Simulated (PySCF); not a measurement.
How do the members of this family differ from one of them?

PySCF, CAM-B3LYP/def2-SVPD, density fitting, gas phase; each molecule at its own PBE0-D3(BJ)/def2-SVP geometry, one conformer. Singlet excitations by full TDDFT with frozen cores and triplets by Tamm–Dancoff TDDFT. 

Reference: `[H][Si](C)(C)C`, with HOMO energy -9.95 eV, LUMO energy 1.25 eV, lowest singlet excitation 8.23 eV, lowest triplet excitation 8.00 eV, mean polarisability 65.6 au and dipole moment 0.54 D.

Changes against it:

```tsv
molecule	Δ HOMO energy (eV)	Δ LUMO energy (eV)	Δ lowest singlet excitation (eV)	Δ lowest triplet excitation (eV)	Δ mean polarisability (au)	Δ dipole moment (D)
CC[Si](C)(C)C	+0.75	-0.11	-0.66	-0.59	+22.5	-0.47
C[Si](C)(C)N	+1.50	-0.24	-1.90	-1.99	+6.5	+0.28
CS[Si](C)(C)C	+2.11	-0.21	-2.55	-2.72	+31.5	+1.28
C[Si](C)(C)N=C=S	+1.55	-0.46	-3.18	-3.51	+41.3	+3.22
C[Si](C)(C)[SiH3]	+1.13	-0.23	-1.09	-1.66	+30.4	+0.67
C[Si](C)(C)Cl	+0.19	-0.29	-0.25	-0.27	+11.0	+1.88
C[Si](C)(C)C#N	-0.47	-0.41	-1.11	-2.13	+11.1	+3.89
C=C[Si](C)(C)C	+1.02	-0.31	-1.64	-3.76	+22.3	-0.41
C#C[Si](C)(C)C	+0.74	-0.12	-2.16	-3.03	+19.1	-0.12
C[Si](C)(C)C(F)(F)F	-0.42	-0.30	+0.31	+0.29	+11.2	+2.56
C[Si](C)(C)I	+1.48	-0.45	-2.28	-2.47	+33.4	+2.12
```

Rows whose labels were lost:

| row | Δ HOMO energy (eV) | Δ LUMO energy (eV) | Δ lowest singlet excitation (eV) | Δ lowest triplet excitation (eV) | Δ mean polarisability (au) | Δ dipole moment (D) |
| --- | --- | --- | --- | --- | --- | --- |
| P | +0.50 | -0.41 | -1.01 | -1.04 | +1.5 | +0.91 |
| Q | -0.13 | -0.21 | -0.02 | +0.01 | -3.2 | +1.54 |
| R | +0.40 | -0.43 | -0.83 | -1.34 | +17.8 | +2.80 |

Which row belongs to which of `C[Si](C)(C)N=C=O`, `C[Si](C)(C)F` and `C[Si](C)(C)O`?

P = `C[Si](C)(C)O`, Q = `C[Si](C)(C)F` and R = `C[Si](C)(C)N=C=O`. P and Q are told apart most clearly by the lowest triplet excitation (-1.04 against +0.01 eV); P and R are told apart most clearly by the mean polarisability (+1.5 against +17.8 au); Q and R are told apart most clearly by the mean polarisability (-3.2 against +17.8 au).

Which row has the smallest HOMO–LUMO gap and which the largest, and does the HOMO or the LUMO shift more there?

Smallest, counted from the reference: `CS[Si](C)(C)C`, -2.32 eV (HOMO +2.11, LUMO -0.21), the larger shift being that of the HOMO. Largest: `C[Si](C)(C)C(F)(F)F`, +0.12 eV (HOMO -0.42, LUMO -0.30), the larger shift being that of the HOMO.

Fit a straight line for the change of the lowest singlet excitation against that of the lowest triplet excitation over the labelled rows, and test it on P, Q and R.

Over the 11 labelled rows the slope is 0.694 eV/eV, the intercept -0.12 eV, r = 0.88 and the standard error 0.54 eV. P: predicted -0.85, computed -1.01 eV; Q: predicted -0.12, computed -0.02 eV; R: predicted -1.05, computed -0.83 eV. The mean miss is 0.16 eV, against 0.88 eV for guessing the labelled rows' mean: the line carries over to these rows.

Run times: 15 timed runs behind this (TDDFT CAM-B3LYP/def2-SVPD; inputs of 14 to 20 atoms) needed 27 s to 4.1 min of wall time each (median 1.9 min), on one thread of various AMD EPYC and Intel Xeon processors. The hosts were shared with other jobs.
